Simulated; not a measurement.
All-electron atom: No3+ in [Rn] 5f13. Calculated with a radial shooting solver on a logarithmic mesh with Libxc functionals: scalar-relativistic Kohn-Sham, revPBE, spin-polarised, spherical densities, finite nucleus; open shells are filled with parallel spins first (spin-orbit coupling, left out, can overturn this in heavy ions); Fermi nuclear charge, rms radius 5.9 fm (estimated from 0.836 A^(1/3) + 0.57 fm).

Radial electron density D(r) = 4 pi r^2 rho(r):

| r (bohr) | D(r) (e/bohr) | spin D(r) |
|---|---|---|
| 0.00171 | 68.92 | -0.0000134 |
| 0.002336 | 91.82 | -0.0000170 |
| 0.003192 | 116.5 | -0.0000203 |
| 0.00436 | 138.6 | -0.0000220 |
| 0.005957 | 151.8 | -0.0000216 |
| 0.008138 | 150.9 | -0.0000210 |
| 0.01112 | 139.0 | -0.0000288 |
| 0.01507 | 132.2 | -0.0000625 |
| 0.02058 | 150.6 | -0.000148 |
| 0.02812 | 190.2 | -0.000284 |
| 0.03842 | 206.1 | -0.000189 |
| 0.05249 | 176.6 | 0.00227 |
| 0.0717 | 168.5 | 0.0175 |
| 0.09796 | 202.0 | 0.0753 |
| 0.1338 | 171.1 | 0.208 |
| 0.1828 | 132.2 | 0.338 |
| 0.2498 | 153.2 | 0.240 |
| 0.3412 | 101.2 | 0.00133 |
| 0.4662 | 56.18 | 0.280 |
| 0.6369 | 53.73 | 1.01 |
| 0.8701 | 34.60 | 1.17 |
| 1.189 | 19.09 | 0.684 |
| 1.624 | 8.677 | 0.218 |
| 2.218 | 2.174 | 0.0338 |
| 3.031 | 0.2409 | 0.00203 |
| 4.14 | 0.009328 | 0.0000240 |

D(r) has 5 maxima, at r = 0.00682, 0.0363, 0.104, 0.248, 0.560 bohr, and minima at 0.0146, 0.0641, 0.178, 0.501 bohr, inside which lie 1.81, 10.69, 30.26, 63.43 electrons.

Timing: the calculation behind this needed 0.49 s of wall time on one thread (processor not recorded).
